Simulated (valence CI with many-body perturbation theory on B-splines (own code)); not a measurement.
**Rn45+: calculated level list**

Calculated by relativistic CI+MBPT: five valence electrons over a frozen Dirac-Fock core [Kr], a basis of 7 s, 7 p, 8 d, 6 f, 4 g, 1 h functions for each j, with the one-electron correlation potential Σ1, the two-electron term Σ2, the three-electron term Σ3, Breit, model QED; selected CI, second order for the rest (own B-spline code, finite nucleus).

The last digits are not significant, and no measured levels were compared; by estimate large intervals hold to a few tenths of a per cent, small ones and those within an open d or f shell to about a per cent. The list stops below the first excitations out of the core. Only levels of the ground parity were solved; by the run's estimate the other parity begins above the list, which can be wrong where configurations are misplaced.

Levels 1 to 36 of 36, with energies above the lowest level, (4d3/2^4 4d5/2) J=5/2. "Leading %" is the weight of the configuration and term that name the level; weights of strongly mixed levels are sums over their largest components and can fall short. In the jj column 3d3/2^4 stands for four electrons in 3d with j = 3/2. Lifetimes count E1, E2, E3, M1 and M2 decay at the calculated energies, and are blank where another channel may lead or the interval is too uncertain; long ones can be off by a factor of two.

```csv
No.,Configuration,Term,J,E (cm⁻¹),Leading %,Leading jj,Second component,Lifetime
1,4d5,2D,5/2,0,26,4d3/2^4 4d5/2 (98 %),24 % 4d5 4P,
2,4d5,6S,5/2,270900,33,4d3/2^3 4d5/2^2 (96 %),22 % 4d5 2F,1.57 μs
3,4d5,4G,7/2,316060,31,4d3/2^3 4d5/2^2 (99 %),25 % 4d5 2F,3.31 μs
4,4d5,4D,3/2,322170,39,4d3/2^3 4d5/2^2 (99 %),27 % 4d5 4P,1.52 μs
5,4d5,2H,11/2,325670,45,4d3/2^3 4d5/2^2 (99 %),31 % 4d5 4G,
6,4d5,2G,9/2,343640,34,4d3/2^3 4d5/2^2 (98 %),25 % 4d5 4G,2.31 ms
7,4d5,2D,5/2,357080,36,4d3/2^3 4d5/2^2 (97 %),24 % 4d5 4D,71.8 μs
8,4d5,4P,1/2,370920,38,4d3/2^3 4d5/2^2 (95 %),33 % 4d5 2S,337 μs
9,4d5,2F,7/2,373230,40,4d3/2^3 4d5/2^2 (98 %),35 % 4d5 2G,67.6 μs
10,4d5,2D,3/2,440160,63,4d3/2^3 4d5/2^2 (94 %),18 % 4d5 4F,17.5 μs
11,4d5,6S,5/2,582640,37,4d3/2^2 4d5/2^3 (95 %),26 % 4d5 2D,772 ns
12,4d5,4D,7/2,617110,52,4d3/2^2 4d5/2^3 (99 %),42 % 4d5 4G,1.36 μs
13,4d5,4G,11/2,623010,50,4d3/2^2 4d5/2^3 (99 %),49 % 4d5 2I,2.02 μs
14,4d5,4G,9/2,628670,64,4d3/2^2 4d5/2^3 (98 %),35 % 4d5 2G,2.03 μs
15,4d5,4D,1/2,642790,78,4d3/2^2 4d5/2^3 (98 %),18 % 4d5 2S,1.09 μs
16,4d5,2I,13/2,646190,100,4d3/2^2 4d5/2^3 (100 %),,10.1 μs
17,4d5,4P,3/2,651100,53,4d3/2^2 4d5/2^3 (98 %),35 % 4d5 4F,799 ns
18,4d5,2F,5/2,654360,42,4d3/2^2 4d5/2^3 (98 %),32 % 4d5 4D,1.43 μs
19,4d5,2H,9/2,678220,52,4d3/2^2 4d5/2^3 (100 %),48 % 4d5 4F,1.23 μs
20,4d5,2G,7/2,685790,61,4d3/2^2 4d5/2^3 (99 %),35 % 4d5 2F,4.01 μs
21,4d5,4F,5/2,691130,65,4d3/2^2 4d5/2^3 (99 %),26 % 4d5 2D,1.16 μs
22,4d5,2D,3/2,692410,83,4d3/2^2 4d5/2^3 (94 %),15 % 4d5 4D,2.97 μs
23,4d5,4P,1/2,715620,47,4d3/2^2 4d5/2^3 (91 %),42 % 4d5 2P,1.59 μs
24,4d5,2G,7/2,719110,48,4d3/2^2 4d5/2^3 (97 %),32 % 4d5 2F,2.28 μs
25,4d5,2G,9/2,751300,80,4d3/2^2 4d5/2^3 (98 %),10 % 4d5 2H,4.15 μs
26,4d5,2P,3/2,803750,74,4d3/2^2 4d5/2^3 (98 %),23 % 4d5 2D,3.98 μs
27,4d5,2D,5/2,821040,80,4d3/2^2 4d5/2^3 (96 %),9 % 4d5 2F,2.35 μs
28,4d5,4P,5/2,936140,34,4d3/2 4d5/2^4 (97 %),26 % 4d5 2F,509 ns
29,4d5,2F,7/2,972200,28,4d3/2 4d5/2^4 (99 %),27 % 4d5 4F,741 ns
30,4d5,4D,3/2,982000,31,4d3/2 4d5/2^4 (98 %),28 % 4d5 2D,597 ns
31,4d5,2H,11/2,982510,54,4d3/2 4d5/2^4 (99 %),27 % 4d5 2I,945 ns
32,4d5,2G,9/2,1005600,51,4d3/2 4d5/2^4 (98 %),19 % 4d5 4F,1.04 μs
33,4d5,2D,5/2,1022000,58,4d3/2 4d5/2^4 (96 %),23 % 4d5 2F,942 ns
34,4d5,2G,7/2,1034500,50,4d3/2 4d5/2^4 (98 %),36 % 4d5 2F,1.03 μs
35,4d5,2P,1/2,1057600,44,4d3/2 4d5/2^4 (94 %),38 % 4d5 2S,1.02 μs
36,4d5,2D,3/2,1121300,74,4d3/2 4d5/2^4 (96 %),16 % 4d5 2P,801 ns
```

The ionisation energy to 4d4 3P_0 of the next ion comes out as 2358.8 eV (NIST: 2357 ± 4 eV (theoretical)). All 36 levels together are meant to be complete up to 1321400 cm⁻¹.

Time and hardware: the calculation behind this took 4.1 min on one thread of Arm Neoverse V1. The host was shared, so the time is rough.
